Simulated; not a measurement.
Program: an electronic-structure code. Geometries: PBE0-D4/def2-TZVP. ΔE: electronic, gas phase. CBS: MP2 limit from def2 TZ/QZ plus the TZ coupled-cluster correction, frozen cores. This one scheme is used for every species. Functionals use def2-TZVPP. B3LYP here is the variant with VWN-RPA as its local correlation; programs differ in this. Each species was taken in one conformer, which may not be the lowest.

Reaction (substitution at a C–C bond): `OC(O)C[SiH3]` + `OC(O)=S` → `OC(=S)OC[SiH3]` + `OCO`

CCSD(T)/CBS gives +78.7 kJ/mol.

(1) Another level gave +71.3 kJ/mol. Which?
A. B3LYP/def2-TZVPP
B. PBE0/def2-TZVPP
C. MP2/def2-TZVPP
D. B2PLYP/def2-TZVPP

Largest T1 diagnostic among the species: 0.016.

Results:

(1) D. B2PLYP 71.3, PBE0 78.1, MP2/def2-TZVPP 82.7, B3LYP 66.2 kJ/mol.

The D4 term adds +3.9 kJ/mol with B3LYP and +1.7 kJ/mol with PBE0; it sums over pairs of atoms, weighted by their polarisabilities, and B3LYP, whose exchange is more repulsive, gets the larger term. In def2-TZVPP, CCSD(T) changes the Hartree–Fock value by +13.6 kJ/mol (the triples alone add +0.8 kJ/mol) and MP2 changes it by +18.3 kJ/mol. From PBE to PBE0 (25 % exact exchange), in def2-TZVPP and without D4, ΔE moves by +4.0 kJ/mol.

CCSD(T)/CBS has its own doubt, a few kJ/mol and more with outer-core shells, so smaller differences from it don't rank the levels.

Wall times of runs on species here (6 to 13 atoms): PBE0-D4/def2-TZVPP single point (4 runs), 1 to 5.5 s each on 2 to 4 threads, plus one NVIDIA H100 GPU for one of the runs; PBE0-D4/def2-TZVP vibrational analysis (2 runs), 34 s to 3.5 min each on 2 to 4 threads. They ran on various AMD EPYC, Arm Neoverse and Intel Xeon processors (where recorded). Some hosts and some GPUs were shared with other jobs. The program was a development build.
